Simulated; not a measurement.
Gas-phase electronic energies from the program, PBE0-D4/def2-TZVP geometries. CCSD(T)/CBS adds triple-zeta CCSD(T) − MP2 to the extrapolated MP2 energy (def2 sets, frozen cores). This one scheme is used for every species. Functionals use def2-TZVPP. One conformer a species, not always the lowest.

`NC[SiH](N)F` → `NCN` + `F[SiH]`  (silylene formation by 1,1-elimination)

| species | PBE0-D4 energy (Eh) |
| --- | --- |
| `NC[SiH](N)F` | -540.99278 |
| `NCN` | -151.10088 |
| `F[SiH]` | -389.76433 |

(1) Work out ΔE.

Largest T1 diagnostic among the species: 0.015.

Answers

(1) ΔE = (-151.10088) + (-389.76433) − (-540.99278) = 0.12757 Eh = +3.47 eV. CCSD(T)/CBS gives +3.43 eV.

From r2SCAN to r2SCAN0 (25 % exact exchange), in def2-TZVPP and without D4, ΔE moves by +0.05 eV. In def2-TZVPP, CCSD(T) changes the Hartree–Fock value by +0.08 eV (the triples alone add +0.02 eV) and MP2 changes it by +0.31 eV.

Wall-clock times of runs on species here: PBE0-D4/def2-TZVP vibrational analysis (3 runs), 3.7 s to 3.4 min each. They ran on 2 to 4 threads of Arm Neoverse V1 or Intel Xeon Platinum 8259CL (where recorded). Some shared hosts; development build.
